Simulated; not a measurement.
F3Fe, charge -1, closed-shell singlet (an excited spin state: iron(II) with fluoride ligands is high-spin, a quintet; lower singlet solutions may exist too), geometry from GFN2-xTB of the parent state (such geometries of metal compounds can be far from the true shape) (a state made from the parent by changing its charge) (a gas-phase anion, which may not be bound at this level).

Input for the program:
Input:
```yaml
crystal:
  periodic: [false, false, false]
  atoms:
    - {symbol: Fe, position_ang: [0.08472023, -0.13889331, -0.36181054]}
    - {symbol: F, position_ang: [-1.48361108, -0.75442295, 0.36107140]}
    - {symbol: F, position_ang: [-0.08592716, 1.68288156, -0.24729449]}
    - {symbol: F, position_ang: [1.32479091, -0.52721126, 0.93145355]}
basis:
  gaussian:
    orbitals: STO-3G
hamiltonian:
  xc: hf
total_charge: -1
```

What does this run give for the number of basis functions, total energy?


number of basis functions: 33
total energy: -1542.633404 Ha

A gas-phase anion may not be bound at this level; its values then depend on the basis.
